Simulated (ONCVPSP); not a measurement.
What one change does to a pseudopotential (Np, ONCV)

ONCVPSP 4.0.1 input, shortened (lines: element, Z, core and valence counts, functional; n l f; lmax; l rc ep ncon nbas qcut; lloc lpopt rc5 dvloc0; l nproj debl; icmod fcfact rcfact), PBE, non-relativistic:

```
  Np 93.00   13    4        4      upf
    1    0    2.00
    2    0    2.00
    2    1    6.00
    3    0    2.00
    3    1    6.00
    3    2   10.00
    4    0    2.00
    4    1    6.00
    4    2   10.00
    4    3   14.00
    5    0    2.00
    5    1    6.00
    5    2   10.00
    5    3    5.00
    6    0    2.00
    6    1    6.00
    7    0    2.00
    3
    0    3.10    0.00    4    7    4.30
    1    2.00    0.00    3    7    4.80
    2    2.85    0.12    4    8    3.20
    3    1.05    0.00    4    9   12.40
    3    5    1.05    0.00
    0    2    3.90
    1    1    2.00
    2    2    3.80
    3    0    2.60
    3    5.75    1.35
```

In the d channel the program set the typed energies aside and used 0.050, 3.850 Ha.

Change: f: rc 0.68.

Cutoffs: the cutoffs (Ha) at which the residual kinetic energy of the hardest occupied pseudo-wave falls to 1 and 0.1 mHa per electron; they do not see the model core or the augmentation charge, which bear on the density cutoff. Errors are all-electron minus pseudo energies relative to the spin-unpolarised reference configuration.

Problem. How do hardness, ghosts and transferability respond?

Solution. The potential gets harder (67 Ha and 81 Ha → 780 Ha and 1133 Ha); the bound ghosts move from p, s to d, p, s; the lowest positive-energy flag moves from s at 27.3 eV to d at 56.4 eV; of the 4 tests that both files solve, the error grows in 1 and shrinks in 3 by more than 15 % and 0.3 meV (median size 64.2 → 69.8 meV); the range in which the s phases agree widens (upper end 0.9 → 2.8). A smaller radius makes the pseudo-wave follow the all-electron one further in, where it bends more sharply, so more plane waves are needed.

```csv
quantity,base,changed
"cutoff, loose",67 Ha,780 Ha
"cutoff, tight",81 Ha,1133 Ha
loose cutoff by channel,"s 5.0 Ha, p 10.0 Ha, f 67 Ha","s 5.0 Ha, p 10.0 Ha, f 780 Ha"
bound ghosts,"s, p","s, p, d"
GHOST(+) flags under 300 eV,"s at 27.3 eV, d at 55.2 eV",d at 56.4 eV
"error for 5f4 6s2 6p6 6d1 7s2, meV [ΔE 5.91 eV]",-49,-35
"error for 5f4 6s2 6p6 6d1 7s1, meV [ΔE 11.57 eV]",-75,-55
"error for 5f4 6s2 6p6 6d1 7s0, meV [ΔE 21.95 eV]",-122,-84
"error for 5f3 6s2 6p6 7s0, meV [ΔE 82.14 eV]",-54,+179
s: phases at 3.15 bohr within 0.05 rad from the reference energy up to (Ha; the scan ends near 5),0.9,2.8
p: phases at 2.03 bohr within 0.05 rad from the reference energy up to (Ha; the scan ends near 5),1.3,1.1
d: phases at 2.89 bohr within 0.05 rad from the reference energy up to (Ha; the scan ends near 5),1.4,1.5
"rms error of d²Exc/dni dnj with the model core, mHa",2.29,2.26
```

 A true bound ghost makes a file unfit for plane-wave use even where its test errors are small: the radial tests pick states by their node count and pass the ghost by.

The phases are scanned on a grid, which can step over a narrow ghost, so a range of agreement may be shorter than given.

Time and hardware: of two timed runs behind this, the shorter needed 7.9 s of wall time and the longer 8.1 s, on one thread (processor not recorded).
